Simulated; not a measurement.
`N[SiH2]N1C[SiH2]1` → `C=N[SiH](N)[SiH3]`  (isomerisation)

Computed with an electronic-structure code on PBE0-D4/def2-TZVP structures; ΔE is electronic, products minus reactants. CCSD(T)/CBS adds triple-zeta CCSD(T) − MP2 to the extrapolated MP2 energy (def2 sets, frozen cores). Each species was taken in one conformer, which may not be the lowest.

| species | SCS-MP2/def2-QZVPP energy (Eh) |
| --- | --- |
| `N[SiH2]N1C[SiH2]1` | -730.33072 |
| `C=N[SiH](N)[SiH3]` | -730.31879 |

Problem. Work out ΔE.

Solution. ΔE = (-730.31879) − (-730.33072) = 0.01193 Eh = +7.5 kcal/mol. CCSD(T)/CBS gives +5.7 kcal/mol.

Largest T1 diagnostic among the species: 0.013.

From PBE to PBE0 (25 % exact exchange), in def2-TZVPP and without D4, ΔE moves by +2.2 kcal/mol. In def2-TZVPP, CCSD(T) changes the Hartree–Fock value by +3.0 kcal/mol (the triples alone add −0.2 kcal/mol) and MP2 changes it by +7.5 kcal/mol.

Wall times of runs on species here (13 atoms): PBE0-D4/def2-TZVPP single point (2 runs), 3.9 to 4.2 s each; CCSD(T)/def2-TZVPP single point (2 runs), 4.1 to 4.3 min each. They ran on 4 threads of Arm Neoverse V1. The hosts were shared, and the program was a development build.
